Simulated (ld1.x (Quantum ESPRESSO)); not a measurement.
# Pseudopotential generation for Cr: PAW, PBE, scalar-relativistic.

The input file (ld1.x (Quantum ESPRESSO) 7.5):

```
&input
   title='Cr', zed=24., rel=1, dft='PBE', iswitch=3,
   config='[Ar] 3d5 4s1 4p0 4f-2',
   nld=4, rlderiv=5.05, eminld=-2.0, emaxld=5.0, deld=0.02
 /
 &inputp
   pseudotype=3, lpaw=.true., tm=.true., lloc=-1, rcloc=1.55,
   nlcc=.true., new_core_ps=.true.,
   which_augfun='BESSEL', rmatch_augfun=1.55,
   file_pseudopw='Cr.UPF', file_wfcaegen='ae.wfc', file_wfcncgen='nc.wfc', file_beta='beta', file_chi='chi', file_wfcusgen='us.wfc'
 /
8
4S  1  0   1.00   0.00  3.20  3.40  0.0
4S  1  0   0.00   1.45  3.20  3.40  0.0
4P  2  1   0.00   0.00  3.95  4.65  0.0
4P  2  1   0.00   2.00  3.95  4.65  0.0
3D  3  2   5.00   0.00  1.65  1.95  0.0
3D  3  2   0.00   1.55  1.65  1.95  0.0
4F  4  3  -2.00   0.30  3.65  4.15  0.0
4F  4  3  -2.00   0.75  3.65  4.15  0.0
 &test
   configts(1)='3d5 4s1 4p0'
 /
```

Command:

```bash
ld1.x < Cr.in > Cr.out
```

The program printed (shortened: banner, matrices, multipoles, cross overlaps and the repeated all-electron block are left out):

```
Program LD1 v.7.5
     --------------------------- All-electron run ----------------------------

     Cr
     scalar relativistic calculation

     atomic number is 24.00
     dft =PBE   lsd =0 sic =0 latt =0  beta=0.20 tr2=1.0E-14
     Exchange-correlation= PBE
                           (   1   4   3   4   0   0   0)
     mesh =1183 r(mesh) =  99.18097 a.u. xmin = -7.00 dx = 0.01250
     1 Ry =  13.60569312 eV, c = 137.03599908

     n l     nl                  e(Ry)          e(Ha)          e(eV)
     1 0     1S 1( 2.00)      -432.2430      -216.1215     -5880.9659
     2 0     2S 1( 2.00)       -49.0343       -24.5172      -667.1462
     2 1     2P 1( 6.00)       -41.2106       -20.6053      -560.6988
     3 0     3S 1( 2.00)        -5.4382        -2.7191       -73.9910
     3 1     3P 1( 6.00)        -3.3400        -1.6700       -45.4429
     3 2     3D 1( 5.00)        -0.2141        -0.1070        -2.9129
     4 0     4S 1( 1.00)        -0.2945        -0.1473        -4.0069
     4 1     4P 1( 0.00)        -0.0727        -0.0363        -0.9885

     final scf error:  2.9E-15 reached in  30 iterations

     Etot =   -2101.058399 Ry,   -1050.529200 Ha,  -28586.355814 eV

     Ekin =    2122.324354 Ry,    1061.162177 Ha,   28875.693865 eV
     Encl =   -5013.937674 Ry,   -2506.968837 Ha,  -68218.097330 eV
     Eh   =     887.776586 Ry,     443.888293 Ha,   12078.815786 eV
     Exc  =     -97.221665 Ry,     -48.610832 Ha,   -1322.768135 eV

     normalization and overlap integrals

     s(1S/1S) =  1.000000  <r> =   0.0636  <r2> =    0.0054  r(max) =   0.0417
     s(2S/2S) =  1.000000  <r> =   0.2931  <r2> =    0.1015  r(max) =   0.2428
     s(2P/2P) =  1.000000  <r> =   0.2598  <r2> =    0.0831  r(max) =   0.1988
     s(3S/3S) =  1.000000  <r> =   0.9019  <r2> =    0.9400  r(max) =   0.7764
     s(3P/3P) =  1.000000  <r> =   0.9660  <r2> =    1.1034  r(max) =   0.7961
     s(3D/3D) =  1.000000  <r> =   1.5165  <r2> =    3.3298  r(max) =   0.8369
     s(4S/4S) =  1.000000  <r> =   3.4357  <r2> =   13.7956  r(max) =   2.7441
     s(4P/4P) =  1.000000  <r> =   5.2574  <r2> =   33.3166  r(max) =   3.9430

     ------------------------ End of All-electron run ------------------------

     --------------------- Generating PAW atomic setup --------------------

      Generating local potential from pseudized AE potential:
      Matching radius rcloc =   1.5500

      Local pseudo, rcloc= 1.564 Estimated cut-off energy=    10.18 Ry

      Computing core charge for nlcc:

       r > 1.20 : true rho core
      Core charge pseudized with two Bessel functions
      Integrated core pseudo-charge :  10.21
      Wfc-us  4S rcutus= 3.394  Estimated cut-off energy=     4.08 Ry
      Wfc-us  4S rcutus= 3.394  Estimated cut-off energy=     9.29 Ry
      Wfc-us  4P rcutus= 4.697  Estimated cut-off energy=     3.47 Ry
      Wfc-us  4P rcutus= 4.697  Estimated cut-off energy=     4.71 Ry
      Wfc-us  3D rcutus= 1.958  Estimated cut-off energy=    30.11 Ry
      Wfc-us  3D rcutus= 1.958  Estimated cut-off energy=    55.76 Ry
      Wfc-us  4F rcutus= 4.145  Estimated cut-off energy=     8.21 Ry
      Wfc-us  4F rcutus= 4.145  Estimated cut-off energy=     8.63 Ry

     Required augmentation: BESSEL   radius:    1.550000
     Suggested rho cutoff for augmentation:  63.24 Ry

     Estimated PAW energy = -109.157455 Ryd

     ------------------- End of pseudopotential generation -------------------

     Computing logarithmic derivative in   5.03149
     Computing logarithmic derivative in   5.03149
     Computing the partial wave expansion
     R is outside the sphere for l=    0 j= 0.00
     R is outside the sphere for l=    0 j= 0.00
     R is outside the sphere for l=    1 j= 0.00
     R is outside the sphere for l=    1 j= 0.00
     R is outside the sphere for l=    2 j= 0.00
     R is outside the sphere for l=    2 j= 0.00
     R is outside the sphere for l=    3 j= 0.00
     R is outside the sphere for l=    3 j= 0.00

     ---------------------- Testing the pseudopotential ----------------------

     Cr
     scalar relativistic calculation

     atomic number is 24.00   valence charge is  6.00
     dft = SLA  PW   PBX  PBC   lsd =0 sic =0 latt =0  beta=0.20 tr2=1.0E-14
     mesh =1183 r(mesh) =  99.18097 xmin = -7.00 dx = 0.01250

     n l     nl             e AE (Ry)        e PS (Ry)    De AE-PS (Ry)
     3 2     3D   1( 5.00)       -0.21409       -0.21411        0.00002
     1 0     4S   1( 1.00)       -0.29450       -0.29451        0.00001
     2 1     4P   1( 0.00)       -0.07265       -0.07266        0.00001

     eps = 4.6E-15  iter =  6

     Etot =   -2101.058399 Ry,   -1050.529200 Ha,  -28586.355814 eV
     Etotps =  -109.157458 Ry,     -54.578729 Ha,   -1485.162872 eV

     Ekin =      48.517696 Ry,      24.258848 Ha,     660.116883 eV
     Encl =     -80.010028 Ry,     -40.005014 Ha,   -1088.591890 eV
     Ehrt =      19.556519 Ry,       9.778260 Ha,     266.079999 eV
     Ecxc =     -97.221645 Ry,     -48.610822 Ha,   -1322.767864 eV
     (Ecc =     -17.858556 Ry,      -8.929278 Ha,    -242.978032 eV)

     ---------------------- End of pseudopotential test ----------------------
```

Note: ghost state, extra bound levels that the all-electron valence spectrum of the same l lacks: s at -23.1 eV (f not tested). A true bound ghost makes a file unfit for plane-wave use. Its overlap operator is not positive definite in a basis up to 400 Ry (lowest eigenvalue f -239.43), so the file is unfit for use: the generalised eigenproblem breaks down once the basis is large enough, and its test numbers describe a broken file.

Generation and configuration tests took about 2.7 s on one core of a shared server CPU.
